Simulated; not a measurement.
# Molecular dynamics of C$_{2}$H$_{5}$PSi

Input file:

```yaml
crystal:
  periodic: [false, false, false]
  atoms:
    - { symbol: C, position_ang: [1.407369, 0.935464, -1.84572] }
    - { symbol: C, position_ang: [0.845258, 0.658872, -0.823858] }
    - { symbol: Si, position_ang: [-0.019409, 0.391104, 0.767202] }
    - { symbol: P, position_ang: [-1.774318, -0.918213, 0.289694] }
    - { symbol: H, position_ang: [1.861706, 0.998466, -2.795131] }
    - { symbol: H, position_ang: [-0.392568, 1.582029, 1.420691] }
    - { symbol: H, position_ang: [0.757213, -0.367818, 1.704089] }
    - { symbol: H, position_ang: [-1.068722, -1.951667, -0.366717] }
    - { symbol: H, position_ang: [-1.494304, -1.685707, 1.442185] }
magnetization:
  spin_polarized: true
basis:
  gaussian: { orbitals: STO-3G }
hamiltonian:
  xc: b3lyp
md:
  timestep: 0.5
  n_steps: 166
  ensemble: nve_milne
  temperature: 2000.0
  initial_velocities: maxwell_boltzmann
  seed: 574688
```

Launched with:

```bash
$ dft run input.yaml --threads 1 --pin off --max-ram 2048MiB --backend cpu --events-out ev --progress --plain --runs-dir out
```

It goes on from the last frame of an earlier run, with new velocities.

Output, in part (one step line in 3, the closing report, with atoms numbered from 0):

```
md step     0: t =     0.00 fs  T =  2000.0 K  F+E_penalty+E_count = -19097.65451556 eV  E_kin = 1.809640 eV  conserved = -19095.84487558 eV  (24 SCF iters)
md step     3: t =     1.50 fs  T =  1771.1 K  F+E_penalty+E_count = -19097.44723504 eV  E_kin = 1.602542 eV  conserved = -19095.84469301 eV  (26 SCF iters)
md step     6: t =     3.00 fs  T =  1467.4 K  F+E_penalty+E_count = -19097.17229322 eV  E_kin = 1.327738 eV  conserved = -19095.84455496 eV  (26 SCF iters)
md step     9: t =     4.50 fs  T =  1158.9 K  F+E_penalty+E_count = -19096.89308730 eV  E_kin = 1.048553 eV  conserved = -19095.84453443 eV  (27 SCF iters)
md step    12: t =     6.00 fs  T =  1100.3 K  F+E_penalty+E_count = -19096.84021527 eV  E_kin = 0.995597 eV  conserved = -19095.84461819 eV  (25 SCF iters)
md step    15: t =     7.50 fs  T =  1289.1 K  F+E_penalty+E_count = -19097.01115301 eV  E_kin = 1.166420 eV  conserved = -19095.84473264 eV  (26 SCF iters)
md step    18: t =     9.00 fs  T =  1322.7 K  F+E_penalty+E_count = -19097.04158599 eV  E_kin = 1.196768 eV  conserved = -19095.84481756 eV  (25 SCF iters)
md step    21: t =    10.50 fs  T =  1109.3 K  F+E_penalty+E_count = -19096.84859810 eV  E_kin = 1.003755 eV  conserved = -19095.84484262 eV  (26 SCF iters)
md step    24: t =    12.00 fs  T =  1140.8 K  F+E_penalty+E_count = -19096.87696097 eV  E_kin = 1.032244 eV  conserved = -19095.84471667 eV  (25 SCF iters)
md step    27: t =    13.50 fs  T =  1172.8 K  F+E_penalty+E_count = -19096.90582049 eV  E_kin = 1.061165 eV  conserved = -19095.84465537 eV  (26 SCF iters)
md step    30: t =    15.00 fs  T =  1009.2 K  F+E_penalty+E_count = -19096.75788518 eV  E_kin = 0.913148 eV  conserved = -19095.84473713 eV  (26 SCF iters)
md step    33: t =    16.50 fs  T =   904.3 K  F+E_penalty+E_count = -19096.66299407 eV  E_kin = 0.818196 eV  conserved = -19095.84479798 eV  (26 SCF iters)
md step    36: t =    18.00 fs  T =   895.7 K  F+E_penalty+E_count = -19096.65520176 eV  E_kin = 0.810408 eV  conserved = -19095.84479382 eV  (26 SCF iters)
md step    39: t =    19.50 fs  T =   928.2 K  F+E_penalty+E_count = -19096.68457069 eV  E_kin = 0.839853 eV  conserved = -19095.84471756 eV  (26 SCF iters)
md step    42: t =    21.00 fs  T =  1061.0 K  F+E_penalty+E_count = -19096.80464291 eV  E_kin = 0.960058 eV  conserved = -19095.84458522 eV  (26 SCF iters)
md step    45: t =    22.50 fs  T =  1031.7 K  F+E_penalty+E_count = -19096.77809562 eV  E_kin = 0.933547 eV  conserved = -19095.84454873 eV  (26 SCF iters)
md step    48: t =    24.00 fs  T =   848.9 K  F+E_penalty+E_count = -19096.61274647 eV  E_kin = 0.768080 eV  conserved = -19095.84466693 eV  (25 SCF iters)
md step    51: t =    25.50 fs  T =   850.6 K  F+E_penalty+E_count = -19096.61441690 eV  E_kin = 0.769619 eV  conserved = -19095.84479774 eV  (26 SCF iters)
md step    54: t =    27.00 fs  T =   940.5 K  F+E_penalty+E_count = -19096.69580802 eV  E_kin = 0.850952 eV  conserved = -19095.84485650 eV  (26 SCF iters)
md step    57: t =    28.50 fs  T =   911.1 K  F+E_penalty+E_count = -19096.66924765 eV  E_kin = 0.824391 eV  conserved = -19095.84485691 eV  (26 SCF iters)
md step    60: t =    30.00 fs  T =  1091.3 K  F+E_penalty+E_count = -19096.83216507 eV  E_kin = 0.987437 eV  conserved = -19095.84472849 eV  (25 SCF iters)
md step    63: t =    31.50 fs  T =  1351.6 K  F+E_penalty+E_count = -19097.06752863 eV  E_kin = 1.222926 eV  conserved = -19095.84460237 eV  (26 SCF iters)
md step    66: t =    33.00 fs  T =  1440.9 K  F+E_penalty+E_count = -19097.14831858 eV  E_kin = 1.303710 eV  conserved = -19095.84460821 eV  (26 SCF iters)
md step    69: t =    34.50 fs  T =  1468.9 K  F+E_penalty+E_count = -19097.17371245 eV  E_kin = 1.329061 eV  conserved = -19095.84465144 eV  (26 SCF iters)
md step    72: t =    36.00 fs  T =  1440.5 K  F+E_penalty+E_count = -19097.14813785 eV  E_kin = 1.303422 eV  conserved = -19095.84471633 eV  (26 SCF iters)
md step    75: t =    37.50 fs  T =  1268.3 K  F+E_penalty+E_count = -19096.99234221 eV  E_kin = 1.147568 eV  conserved = -19095.84477439 eV  (26 SCF iters)
md step    78: t =    39.00 fs  T =  1164.1 K  F+E_penalty+E_count = -19096.89808558 eV  E_kin = 1.053326 eV  conserved = -19095.84475934 eV  (26 SCF iters)
md step    81: t =    40.50 fs  T =  1153.8 K  F+E_penalty+E_count = -19096.88861486 eV  E_kin = 1.043952 eV  conserved = -19095.84466311 eV  (25 SCF iters)
md step    84: t =    42.00 fs  T =  1099.2 K  F+E_penalty+E_count = -19096.83924333 eV  E_kin = 0.994593 eV  conserved = -19095.84465035 eV  (26 SCF iters)
md step    87: t =    43.50 fs  T =  1279.4 K  F+E_penalty+E_count = -19097.00229030 eV  E_kin = 1.157648 eV  conserved = -19095.84464225 eV  (27 SCF iters)
md step    90: t =    45.00 fs  T =  1594.2 K  F+E_penalty+E_count = -19097.28706390 eV  E_kin = 1.442431 eV  conserved = -19095.84463336 eV  (27 SCF iters)
md step    93: t =    46.50 fs  T =  1691.0 K  F+E_penalty+E_count = -19097.37471492 eV  E_kin = 1.530059 eV  conserved = -19095.84465611 eV  (26 SCF iters)
md step    96: t =    48.00 fs  T =  1651.2 K  F+E_penalty+E_count = -19097.33868191 eV  E_kin = 1.494006 eV  conserved = -19095.84467608 eV  (26 SCF iters)
md step    99: t =    49.50 fs  T =  1550.0 K  F+E_penalty+E_count = -19097.24710138 eV  E_kin = 1.402451 eV  conserved = -19095.84465060 eV  (26 SCF iters)
md step   102: t =    51.00 fs  T =  1311.0 K  F+E_penalty+E_count = -19097.03093644 eV  E_kin = 1.186256 eV  conserved = -19095.84468043 eV  (26 SCF iters)
md step   105: t =    52.50 fs  T =  1131.8 K  F+E_penalty+E_count = -19096.86880714 eV  E_kin = 1.024112 eV  conserved = -19095.84469563 eV  (27 SCF iters)
md step   108: t =    54.00 fs  T =  1101.4 K  F+E_penalty+E_count = -19096.84124715 eV  E_kin = 0.996541 eV  conserved = -19095.84470609 eV  (27 SCF iters)
md step   111: t =    55.50 fs  T =  1063.2 K  F+E_penalty+E_count = -19096.80673802 eV  E_kin = 0.961997 eV  conserved = -19095.84474133 eV  (26 SCF iters)
md step   114: t =    57.00 fs  T =  1044.9 K  F+E_penalty+E_count = -19096.79028158 eV  E_kin = 0.945467 eV  conserved = -19095.84481445 eV  (26 SCF iters)
md step   117: t =    58.50 fs  T =  1191.7 K  F+E_penalty+E_count = -19096.92304552 eV  E_kin = 1.078250 eV  conserved = -19095.84479575 eV  (25 SCF iters)
md step   120: t =    60.00 fs  T =  1227.2 K  F+E_penalty+E_count = -19096.95520909 eV  E_kin = 1.110435 eV  conserved = -19095.84477410 eV  (26 SCF iters)
md step   123: t =    61.50 fs  T =  1160.0 K  F+E_penalty+E_count = -19096.89434766 eV  E_kin = 1.049622 eV  conserved = -19095.84472598 eV  (26 SCF iters)
md step   126: t =    63.00 fs  T =  1143.2 K  F+E_penalty+E_count = -19096.87909718 eV  E_kin = 1.034413 eV  conserved = -19095.84468467 eV  (26 SCF iters)
md step   129: t =    64.50 fs  T =  1137.7 K  F+E_penalty+E_count = -19096.87410372 eV  E_kin = 1.029437 eV  conserved = -19095.84466718 eV  (26 SCF iters)
md step   132: t =    66.00 fs  T =  1077.4 K  F+E_penalty+E_count = -19096.81953392 eV  E_kin = 0.974813 eV  conserved = -19095.84472086 eV  (27 SCF iters)
md step   135: t =    67.50 fs  T =  1153.3 K  F+E_penalty+E_count = -19096.88834143 eV  E_kin = 1.043573 eV  conserved = -19095.84476830 eV  (26 SCF iters)
md step   138: t =    69.00 fs  T =  1197.8 K  F+E_penalty+E_count = -19096.92851683 eV  E_kin = 1.083783 eV  conserved = -19095.84473383 eV  (26 SCF iters)
md step   141: t =    70.50 fs  T =  1178.8 K  F+E_penalty+E_count = -19096.91127201 eV  E_kin = 1.066604 eV  conserved = -19095.84466802 eV  (26 SCF iters)
md step   144: t =    72.00 fs  T =  1310.2 K  F+E_penalty+E_count = -19097.03010561 eV  E_kin = 1.185530 eV  conserved = -19095.84457542 eV  (26 SCF iters)
md step   147: t =    73.50 fs  T =  1308.9 K  F+E_penalty+E_count = -19097.02884288 eV  E_kin = 1.184296 eV  conserved = -19095.84454651 eV  (26 SCF iters)
md step   150: t =    75.00 fs  T =  1022.8 K  F+E_penalty+E_count = -19096.77018666 eV  E_kin = 0.925495 eV  conserved = -19095.84469185 eV  (27 SCF iters)
md step   153: t =    76.50 fs  T =   975.6 K  F+E_penalty+E_count = -19096.72756104 eV  E_kin = 0.882753 eV  conserved = -19095.84480822 eV  (26 SCF iters)
md step   156: t =    78.00 fs  T =  1066.7 K  F+E_penalty+E_count = -19096.80999682 eV  E_kin = 0.965179 eV  conserved = -19095.84481815 eV  (26 SCF iters)
md step   159: t =    79.50 fs  T =  1080.6 K  F+E_penalty+E_count = -19096.82249819 eV  E_kin = 0.977715 eV  conserved = -19095.84478339 eV  (26 SCF iters)
md step   162: t =    81.00 fs  T =  1155.3 K  F+E_penalty+E_count = -19096.89003455 eV  E_kin = 1.045340 eV  conserved = -19095.84469437 eV  (26 SCF iters)
md step   165: t =    82.50 fs  T =  1294.5 K  F+E_penalty+E_count = -19097.01591458 eV  E_kin = 1.171284 eV  conserved = -19095.84463103 eV  (26 SCF iters)
md step   166: t =    83.00 fs  T =  1333.7 K  F+E_penalty+E_count = -19097.05151597 eV  E_kin = 1.206717 eV  conserved = -19095.84479889 eV  (26 SCF iters)
Total energy: -19097.05170849 eV, -701.8037058403 hartree
Atom 0 at     1.560268     0.903820    -1.762504 Å, force     0.285320    -0.074659    -1.615676 eV/Å
Atom 1 at     1.019822     0.758130    -0.710579 Å, force     0.439086    -0.319826    -0.430456 eV/Å
Atom 2 at    -0.084231     0.378293     0.561164 Å, force    -2.119846     3.205893     4.917974 eV/Å
Atom 3 at    -1.785163    -1.011112     0.480326 Å, force    -1.477382     1.222586    -0.050521 eV/Å
Atom 4 at     1.800151     0.892466    -2.800678 Å, force     0.774803     0.342191    -0.611530 eV/Å
Atom 5 at    -0.755903     1.720550     0.940281 Å, force     0.640750    -1.595802    -0.969046 eV/Å
Atom 6 at     0.604192     0.284421     1.861418 Å, force     0.112255    -0.744087    -0.760215 eV/Å
Atom 7 at    -2.504484    -0.223807    -0.513664 Å, force     0.479278    -0.417752     1.009134 eV/Å
Atom 8 at    -1.243264    -1.692438    -0.540696 Å, force     0.865736    -1.618544    -1.489664 eV/Å
Dipole moment:    -0.101820    -0.201971    -0.215104 e Å
```

The run went to its last step. The conserved energy stayed within 0.083 meV per atom of its start (net change 0.0086 meV per atom), so the integration is sound. A run of 0.083 ps of so small a system gives no equilibrium averages. Limits of this set-up: minimal basis.

The same pairs are bonded in the first frame and the last. Pairs count as bonded within 1.25 times the sum of covalent radii (0.12 Å more for H–H).

Last frame:

```xyz
9
Properties=species:S:1:pos:R:3
C 1.560 0.904 -1.762
C 1.020 0.758 -0.711
Si -0.084 0.378 0.561
P -1.785 -1.011 0.480
H 1.800 0.892 -2.801
H -0.756 1.721 0.940
H 0.604 0.284 1.861
H -2.505 -0.224 -0.514
H -1.243 -1.692 -0.541
```

Time of the run: 15 min on 1 CPU thread of a shared host.
